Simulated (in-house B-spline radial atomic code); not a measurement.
Whole-atom quantities along the 41-electron series, configuration [Kr] 4d5. Computed with an all-electron radial atomic-structure program (B-spline basis): non-relativistic Hartree-Fock, average of the configuration, point nuclei.

This level leaves out relativity, spin-orbit splitting included, which matters for heavy ions.

```tsv
ion	Z	E/Z² (Eh)	Σ<r²> (bohr²)	n(0)/Z³ (bohr⁻³)	Lamb diamagnetic shielding (ppm)	repulsion over attraction
Tl40+	81	-2.7392	2.8557	0.71896	8732.89	0.098036
Pb41+	82	-2.7465	2.7614	0.71929	8853.89	0.096989
Bi42+	83	-2.7536	2.6717	0.71961	8974.89	0.095962
Po43+	84	-2.7606	2.5863	0.71993	9095.89	0.094956
At44+	85	-2.7674	2.5051	0.72024	9216.88	0.09397
Rn45+	86	-2.7741	2.4276	0.72054	9337.87	0.093002
Fr46+	87	?	?	?	?	?
Ra47+	88	?	?	?	?	?
Ac48+	89	-2.7933	2.216	0.72141	9700.82	0.090212
Th49+	90	-2.7995	2.1517	0.72169	9821.8	0.089317
Pa50+	91	-2.8055	2.0901	0.72197	9942.78	0.088439
U51+	92	-2.8114	2.0312	0.72224	10063.8	0.087578
Np52+	93	?	?	?	?	?
Pu53+	94	-2.8229	1.9207	0.72276	10305.7	0.085902
```

Problem. Fill in the row of Fr46+.

Solution. E/Z² (Eh): -2.7806; Σ<r²> (bohr²): 2.3538; n(0)/Z³ (bohr⁻³): 0.72084; Lamb diamagnetic shielding (ppm): 9458.86; repulsion over attraction: 0.092054.

Problem. Fill in the row of Ra47+.

Solution. E/Z² (Eh): -2.787; Σ<r²> (bohr²): 2.2833; n(0)/Z³ (bohr⁻³): 0.72113; Lamb diamagnetic shielding (ppm): 9579.84; repulsion over attraction: 0.091124.

Problem. Fill in the row of Np52+.

Solution. E/Z² (Eh): -2.8172; Σ<r²> (bohr²): 1.9748; n(0)/Z³ (bohr⁻³): 0.7225; Lamb diamagnetic shielding (ppm): 10184.7; repulsion over attraction: 0.086732.

Problem. With what power of Z does the column «Σ<r²> (bohr²)» change over this range?

Solution. A fit of the logarithm of its size against log Z from Z = 81 to 94 has slope -2.66. Unscreened non-relativistic hydrogenic orbitals would give -2.

Cost: 14 timed runs behind this needed 0.04 to 0.07 s of wall time each (median 0.07 s), on one thread (processor not recorded).
